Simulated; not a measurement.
Results of a calculation; reference values are marked as such.
Neutral radium inside a hard spherical wall (all orbitals vanish at R), configuration held at [Rn] 7s2 and not refilled when levels cross. Code: a radial shooting solver on a logarithmic mesh with Libxc functionals. Model: scalar-relativistic Kohn-Sham, LDA (Slater exchange, Perdew-Wang correlation), spin-polarised, spherical densities, finite nucleus; Fermi nuclear charge, rms radius 5.7211 fm. Eigenvalues in eV for spin up, with the zero of energy where the potential of the charges vanishes at infinity; a dash marks a level that is unbound or too diffuse for the functional's potential to be trusted. A positive occupied level is held by the wall or, in an anion where self-interaction has pushed it up, behind a barrier. The pressure on the wall is -dE/dV.

| R (bohr) | E (hartree) | kinetic (hartree) | e(5d) | e(6s) | e(6p) | e(7s) | e(6d, empty) | e(7p, empty) | pressure (GPa) |
|---|---|---|---|---|---|---|---|---|---|
| free | -24950.2139 | 28804.452 | -69.276 | -35.144 | -16.713 | -3.419 | -1.437 | -1.060 | 0 |
| 12 | -24950.2130 | 28804.461 | -69.209 | -35.078 | -16.649 | -3.367 | -1.371 | -0.869 | 0.0129 |
| 10 | -24950.2086 | 28804.497 | -68.996 | -34.871 | -16.450 | -3.188 | -1.171 | -0.438 | 0.111 |
| 7 | -24950.1403 | 28804.864 | -67.582 | -33.523 | -15.185 | -1.532 | 0.280 | 2.686 | 3.09 |
| 6 | -24950.0327 | 28805.351 | -66.326 | -32.375 | -14.131 | 0.484 | 1.737 | 6.104 | 10.9 |
| 2.5 | -24936.0219 | 28856.297 | -25.430 | 7.054 | 33.329 | 128.10 | 72.948 | 163.55 | 9470 |
| 2 | -24912.6399 | 28933.694 | 8.046 | 56.802 | 96.928 | 275.56 | 157.08 | 329.26 | 47000 |
| 1.5 | -24826.1181 | 29195.640 | 98.377 | 231.77 | 305.32 | 690.04 | 399.84 | 777.99 | 346000 |

Timing: 8 timed runs behind this took 0.36 to 0.47 s of wall time each (median 0.4 s), on one thread (processor not recorded).
